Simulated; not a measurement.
Exchange energies: the exact (Fock) value of the Kohn-Sham orbitals and density-functional approximations, as 100 (|E| - |E exact|)/|E exact|, negative where the magnitude is too small. Species: Cn [Rn] 5f14 6d10 7s2; Ru34+ [Ne]; Rg [Rn] 5f14 6d10 7s1. Calculated with a radial shooting solver on a logarithmic mesh with Libxc functionals: non-relativistic Kohn-Sham, LDA (Slater exchange, Perdew-Wang correlation), spin-polarised, spherical densities, point nucleus. Every spin shell is full or empty, so the densities are truly spherical. Functionals are evaluated on that one density, not self-consistently.

functional             Cn     Ru34+        Rg
exact (hartree)  -595.151  -71.6601  -586.797
LDA                 -3.28     -8.15     -3.29
PBE                 -0.35     -1.03     -0.35
PW91                +0.01     -0.61     +0.01
WC                  -0.56     -1.96     -0.56
SOGGA               -1.59     -3.86     -1.60
EV93                -0.61     +0.68     -0.61
SCAN                -0.06     +0.25     -0.05
MVS                 0.00     -0.31     0.00

Timing: 3 timed runs behind this took 0.09 to 0.36 s of wall time each, on one thread (processor not recorded).
